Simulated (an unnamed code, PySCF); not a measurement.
Gas-phase reaction R1 → P1, each structure at its B3LYP-D3(BJ)/def2-TZVP stationary point, reached from a drawn start; harmonic modes at that level show minima.
R1, GeH8O2Si (SMILES O.[SiH3][O][GeH3]) (charge 0, multiplicity 1):
```xyz
12

Si     1.776    -0.576    -0.411
O      0.277     0.010    -0.072
Ge    -1.321    -0.199    -0.886
H      2.206    -0.156    -1.768
H      2.707    -0.027     0.598
H      1.794    -2.058    -0.353
H     -1.030    -0.790    -2.278
H     -2.148    -1.156    -0.024
H     -1.932     1.201    -0.984
O     -1.046     1.031     2.234
H     -0.350     0.738     1.626
H     -0.930     1.982     2.318
```
P1, GeH8O2Si (SMILES O[SiH3].[OH][GeH3]) (charge 0, multiplicity 1):
| atom | x (Å) | y (Å) | z (Å) |
|---|---|---|---|
| O | -0.0654 | -0.3516 | -1.5415 |
| Ge | -1.8307 | -0.0181 | -1.3036 |
| H | 0.2186 | -0.3197 | -2.4602 |
| H | -2.0087 | -0.1380 | 0.2092 |
| H | -2.1458 | 1.3923 | -1.8288 |
| H | -2.6268 | -1.0808 | -2.0802 |
| Si | 1.5037 | -0.0066 | 1.8654 |
| O | 1.3148 | 0.8916 | 0.5050 |
| H | 2.4854 | -1.1080 | 1.6880 |
| H | 0.2226 | -0.6208 | 2.3068 |
| H | 1.9882 | 0.9082 | 2.9215 |
| H | 0.9442 | 0.4514 | -0.2816 |

P less R. No zero-point or thermal terms; no spin–orbit coupling. One arrangement of each flexible species, with no search for the lowest. No counterpoise correction.

Cores are frozen in the correlated methods.

The values were computed with the unnamed code with Gaussian orbitals; PySCF for the D3/D4 terms. No computed number here is a measurement.

Problem. What reaction energy does CCSD(T)/def2-SVPD give?

Solution. 3.4 kcal/mol

Problem. What reaction energy does HF/def2-TZVPPD give?

Solution. 2.1 kcal/mol

Problem. Estimate the reaction energy that BLYP-D3(BJ)/def2-TZVPPD returns for this input.

Solution. 1.4 kcal/mol
